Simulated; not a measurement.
C₃H₉In, singlet, at a GFN2-xTB geometry (such geometries of metal compounds can be far from the true shape) (core potentials on In); B3LYP/def2-SV(P).

Starting point, a job that works:

The program was given this input:
Input:
```yaml
crystal:
  periodic: [false, false, false]
  atoms:
    - {symbol: In, position_ang: [-0.00027071, 0.00058834, -0.00069908]}
    - {symbol: C, position_ang: [-1.54741402, -1.60362658, -0.25516667]}
    - {symbol: H, position_ang: [-1.47645898, -2.03150186, -1.25510468]}
    - {symbol: H, position_ang: [-2.54532539, -1.18425536, -0.13021367]}
    - {symbol: H, position_ang: [-1.39904443, -2.39480853, 0.47847392]}
    - {symbol: C, position_ang: [-0.16211960, 1.91699700, -1.15548571]}
    - {symbol: H, position_ang: [0.80256149, 2.17280153, -1.59247574]}
    - {symbol: H, position_ang: [-0.46352417, 2.72452625, -0.48838330]}
    - {symbol: H, position_ang: [-0.90066120, 1.82322629, -1.95032013]}
    - {symbol: C, position_ang: [1.71103614, -0.31596421, 1.41393740]}
    - {symbol: H, position_ang: [2.33646867, 0.57422770, 1.46297261]}
    - {symbol: H, position_ang: [2.31750483, -1.15712290, 1.07865522]}
    - {symbol: H, position_ang: [1.33272866, -0.54035921, 2.41094086]}
basis:
  gaussian:
    orbitals: def2-SV_P_.json
hamiltonian:
  xc: b3lyp
```
The basis file holds def2-SV(P) in the JSON format of the Basis Set Exchange.

It converges to -309.79979 Eh.

Edit:
Input:
```diff
   gaussian:
-    orbitals: def2-SV_P_.json
+  orbitals: def2-SV_P_.json
 hamiltonian:
```

### Question
Predict the outcome of the edited job.

### Answer
The block under gaussian lost its indent. The program stops before any SCF cycle: `Error: YAML parse error: error: line 18 column 11: 'gaussian:' is empty; name the basis at 'orbitals', or remove the key`.

Edit:
Input:
```diff
   gaussian:
-    orbitals: def2-SV_P_.json
+    orbital: def2-SV_P_.json
 hamiltonian:
```

### Question
Predict the outcome of the edited job.

### Answer
A key is misspelt. The program stops before any SCF cycle: `Error: YAML parse error: error: line 19 column 5: unknown field 'orbital', expected one of orbitals, fitting, final_grid, nuclear_model, ghost_atoms, point_charges, symmetry_tolerance_ang, pivot_positions_ang, initial_orbitals, maximum_overlap, occupation`.

Edit:
```diff
   xc: b3lyp
+magnetization: {spin_polarized: true, initial_magnetization: 1}
```

### Question
What does the program do after this edit?

### Answer
initial_magnetization was given the multiplicity, not the unpaired electrons. The program stops before any SCF cycle: `Error: a molecule whose nuclei and cores have a total charge of 48 cannot have a net charge of 0 together with 1 unpaired electrons`.

Edit:
```diff
   xc: b3lyp
+total_charge: 0.5
```

### Question
Predict the outcome of the edited job.

### Answer
The charge isn't a whole number. The program stops before any SCF cycle: `Error: invalid value for 'total_charge': a molecule in open space takes a whole number`.

Edit:
Input:
```diff
   atoms:
-    - {symbol: In, position_ang: [-0.00027071, 0.00058834, -0.00069908]}
-    - {symbol: C, position_ang: [-1.54741402, -1.60362658, -0.25516667]}
-    - {symbol: H, position_ang: [-1.47645898, -2.03150186, -1.25510468]}
-    - {symbol: H, position_ang: [-2.54532539, -1.18425536, -0.13021367]}
-    - {symbol: H, position_ang: [-1.39904443, -2.39480853, 0.47847392]}
-    - {symbol: C, position_ang: [-0.16211960, 1.91699700, -1.15548571]}
-    - {symbol: H, position_ang: [0.80256149, 2.17280153, -1.59247574]}
-    - {symbol: H, position_ang: [-0.46352417, 2.72452625, -0.48838330]}
-    - {symbol: H, position_ang: [-0.90066120, 1.82322629, -1.95032013]}
-    - {symbol: C, position_ang: [1.71103614, -0.31596421, 1.41393740]}
-    - {symbol: H, position_ang: [2.33646867, 0.57422770, 1.46297261]}
-    - {symbol: H, position_ang: [2.31750483, -1.15712290, 1.07865522]}
-    - {symbol: H, position_ang: [1.33272866, -0.54035921, 2.41094086]}
+    - {symbol: In, position_ang: [-0.00051157, 0.00111180, -0.00132107]}
+    - {symbol: C, position_ang: [-2.92418870, -3.03041504, -0.48219512]}
+    - {symbol: H, position_ang: [-2.79010311, -3.83898214, -2.37180410]}
+    - {symbol: H, position_ang: [-4.80996789, -2.23791829, -0.24606817]}
+    - {symbol: H, position_ang: [-2.64381081, -4.52553224, 0.90418467]}
+    - {symbol: C, position_ang: [-0.30636164, 3.62259931, -2.18355153]}
+    - {symbol: H, position_ang: [1.51662141, 4.10599981, -3.00934301]}
+    - {symbol: H, position_ang: [-0.87593373, 5.14860843, -0.92291068]}
+    - {symbol: H, position_ang: [-1.70200300, 3.44539835, -3.68557090]}
+    - {symbol: C, position_ang: [3.23338969, -0.59708582, 2.67195444]}
+    - {symbol: H, position_ang: [4.41528589, 1.08513309, 2.76461756]}
+    - {symbol: H, position_ang: [4.37944942, -2.18664537, 2.03836295]}
+    - {symbol: H, position_ang: [2.51849217, -1.02113092, 4.55601793]}
 basis:
```

### Question
Predict the outcome of the edited job.

### Answer
Coordinates in bohr were typed under position_ang. The run ends without an error, but with the wrong result: -308.39501 Eh against -309.79979 Eh for the correct input (881.5 kcal/mol).
